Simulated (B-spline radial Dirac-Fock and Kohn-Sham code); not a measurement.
Method: relativistic Hartree-Fock (Dirac-Fock) wave functions, averaged over the configuration. Computed with a radial B-spline solver.

Q: This computed X-ray form factor belongs to an atom or ion in its tabulated ground configuration. Which?

```
sin θ/λ (Å⁻¹)      f₀
         0.04  39.974
         0.18  39.472
         0.29  38.654
         0.36  37.959
         0.46  36.760
         0.59  34.910
         0.96  28.776
         1.23  24.463
         3.24   9.870
```

A: Po⁴⁴⁺, with 40 electrons in [Kr] 4d4. f₀ tends to the number of electrons as s goes to zero, which the first rows give only roughly, and the rate of fall reflects the nuclear charge, 84.

Q: This computed X-ray form factor belongs to an atom or ion in its tabulated ground configuration. Which?

```tsv
sin θ/λ (Å⁻¹)	f₀
0.8	35.337
1.1	30.359
1.2	28.726
1.6	22.943
2.5	15.423
3	13.129
3.5	11.182
4	9.427
6	5.386
```

A: Am⁵²⁺, with 43 electrons in [Kr] 4d7. f₀ tends to the number of electrons as s goes to zero, which the first rows give only roughly, and the rate of fall reflects the nuclear charge, 95.

Q: This computed X-ray form factor belongs to an atom or ion in its tabulated ground configuration. Which?

```csv
sin θ/λ (Å⁻¹),f₀
0.3,3.988
0.35,3.984
0.4,3.979
0.5,3.967
0.7,3.935
1.4,3.750
1.8,3.602
3,3.057
5,2.198
```

A: Dy⁶²⁺, with 4 electrons in [He] 2s2. f₀ tends to the number of electrons as s goes to zero, which the first rows give only roughly, and the rate of fall reflects the nuclear charge, 66.

Q: This computed X-ray form factor belongs to an atom or ion in its tabulated ground configuration. Which?

| sin θ/λ (Å⁻¹) | f₀ |
| --- | --- |
| 0.09 | 55.397 |
| 0.13 | 54.755 |
| 0.3 | 49.882 |
| 0.56 | 38.956 |
| 0.85 | 27.990 |
| 1.05 | 22.837 |
| 1.29 | 18.918 |
| 1.94 | 13.673 |
| 5.46 | 4.062 |

A: Lu¹⁵⁺, with 56 electrons in [Kr] 4d10 4f10. f₀ tends to the number of electrons as s goes to zero, which the first rows give only roughly, and the rate of fall reflects the nuclear charge, 71.
